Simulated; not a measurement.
The numbers below are computed, except where a source is named.
Kinetic energies: the exact non-interacting value of the Kohn-Sham orbitals and orbital-free approximations, as 100 (|E| - |E exact|)/|E exact|, negative where the magnitude is too small. Species: Be3+ 1s1; Be [He] 2s2; Pb4+ [Xe] 4f14 5d10; Rn [Rn]; Hf65+ [He] 2s2 2p3. Level of theory: non-relativistic Kohn-Sham, PBE, spin-polarised, spherical densities, point nucleus (a radial shooting solver on a logarithmic mesh with Libxc functionals). Every spin shell is full or empty, so the densities are truly spherical. Functionals are evaluated on that one density, not self-consistently.

functional	Be3+	Be	Pb4+	Rn	Hf65+
exact (hartree)	7.97452	14.5583	19520.1	21865.8	8114.61
Thomas-Fermi	-8.41	-10.21	-4.58	-4.49	-7.90
von Weizsacker	0.00	-6.46	-64.88	-65.46	-33.04
TF + vW	+91.59	+83.33	+30.54	+30.05	+59.06
TF + vW/5	+11.59	+8.49	+2.45	+2.41	+5.49
LC94	+2.20	+0.14	+0.03	+0.04	-0.05
APBEK	+2.05	+0.14	+0.05	+0.06	0.00
revAPBEK	+2.94	+0.97	+0.19	+0.19	+0.47
Perdew 92	+2.72	+0.20	-0.67	-0.65	-0.44
Pearson	-2.38	-4.16	-0.83	-0.80	-2.52
LKT	+62.51	+54.36	+15.78	+15.49	+35.81
Ernzerhof	+6.58	+2.29	-0.47	-0.45	+0.78

Cost: 5 timed runs behind this took 0.06 to 0.32 s of wall time each (median 0.09 s), on one thread (processor not recorded).
